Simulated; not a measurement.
The osmium ion Os+, configuration [Kr] 4d10 4f14 5s2 5p5 5d6 6s1 6p1 (not the ground configuration).

All-electron calculation, Dirac Kohn-Sham, LDA (Slater exchange, Perdew-Zunger correlation), spin-unpolarised, spherical densities, point nucleus; open shells are shared between the two j in proportion to 2j + 1. Program: a radial shooting solver on a logarithmic mesh with Libxc functionals.

Energy parts (eV):
part                       energy
total                  -469927.71
kinetic                 533459.48
electron-nucleus      -1176776.44
Hartree                 182376.43
exchange-correlation     -8987.19

Orbitals (lengths in bohr, moments of r in powers of bohr; <r^-3> diverges for s and p1/2):
orbital,occ.,eigenvalue (eV),<1/r>,<r^2>,<r^-3>,small-component weight
1s1/2,2,-73725.83,90.45,0.0004338,-,8.26e-02
2s1/2,2,-12845.12,22.09,0.006589,-,1.88e-02
2p1/2,2,-12301.46,22.05,0.004687,-,1.89e-02
2p3/2,4,-10771.63,18.31,0.005882,17900,1.69e-02
3s1/2,2,-3000.609,8.107,0.04296,-,6.22e-03
3p1/2,2,-2757.149,8.024,0.03930,-,6.17e-03
3p3/2,4,-2423.615,7.051,0.04583,4092,5.61e-03
3d3/2,4,-2014.858,6.950,0.03535,711.2,5.50e-03
3d5/2,6,-1942.558,6.723,0.03713,598.9,5.34e-03
4s1/2,2,-644.9441,3.420,0.2109,-,2.08e-03
4p1/2,2,-542.8496,3.310,0.2164,-,1.99e-03
4p3/2,4,-464.2614,2.970,0.2510,964.7,1.77e-03
4d3/2,4,-296.5252,2.761,0.2698,148.3,1.57e-03
4d5/2,6,-281.9660,2.681,0.2825,122.2,1.51e-03
4f5/2,6,-69.3243,2.262,0.3730,23.71,1.13e-03
4f7/2,8,-66.5054,2.230,0.3842,22.57,1.10e-03
5s1/2,2,-106.3749,1.361,1.122,-,4.98e-04
5p1/2,1.66667,-74.4673,1.236,1.337,-,4.21e-04
5p3/2,3.33333,-61.7514,1.116,1.586,153.8,3.60e-04
5d3/2,2.4,-19.5884,0.8099,3.055,13.27,1.96e-04
5d5/2,3.6,-18.3239,0.7817,3.269,10.62,1.84e-04
6s1/2,1,-15.7063,0.4848,7.816,-,7.64e-05
6p1/2,0.333333,-9.6768,0.3920,11.79,-,4.98e-05
6p3/2,0.666667,-8.4870,0.3565,14.03,14.34,4.20e-05

The highest occupied level is 6p3/2 at -8.487 eV. The density falls to 0.001 e/bohr^3 at r = 4.50 bohr. Summed over all electrons, <r^2> = 60.66 bohr^2, which gives a Langevin (diamagnetic) susceptibility term of -48 x 10^-6 cm^3/mol.

Timing: the run behind this took 0.19 s (wall time) on one thread (processor not recorded).
